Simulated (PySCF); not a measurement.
C₂H₉FSi₂, SMILES [SiH2]([C@H](C)[SiH3])F. Heavy atoms are numbered as in [CH3:1][C@H:2]([SiH3:3])[SiH2:4][F:5]. Hydrogens are named by the atom that carries them.

The structure is a stationary point at PBE0-D3(BJ)/def2-SVP. The structure was generated by enumeration; whether it is a known compound was not checked. One conformer was computed; it need not be the lowest.

Method: r2SCAN/def2-TZVP run with PySCF.

Atomic charges (e), one atom of each kind:

```
atom        Mulliken  meta-Löwdin    IAO
----------  --------  -----------  -----
C1 (CH3)       -0.34   (withheld)  -0.42
C2 (CH)        -0.28   (withheld)  -0.69
Si3 (SiH3)      0.18         0.47   0.61
Si4 (SiH2)      0.52   (withheld)   1.11
F5             -0.35        -0.51  -0.54
H on C1         0.13         0.12   0.15
H on C2         0.10         0.13   0.16
H on Si3       -0.03        -0.09  -0.12
H on Si4       -0.05   (withheld)  -0.16
```

Q: Some entries are withheld; supply them. (The exact figures need the calculation; the answer reports its results.)

A: 
- C1 (CH3), meta-Löwdin: -0.33
- C2 (CH), meta-Löwdin: -0.55
- Si4 (SiH2), meta-Löwdin: 0.95
- H on Si4, meta-Löwdin: -0.12

Computed Mayer and Wiberg (Löwdin basis) orders of the bonds:
```json
[
 {"bond": "C1–C2", "Mayer": "0.93", "Wiberg": "1.27"},
 {"bond": "C2–Si3", "Mayer": "0.98", "Wiberg": "1.13"},
 {"bond": "C2–Si4", "Mayer": "1.00", "Wiberg": "1.12"},
 {"bond": "Si4–F5", "Mayer": "1.05", "Wiberg": "1.67"}
]
```
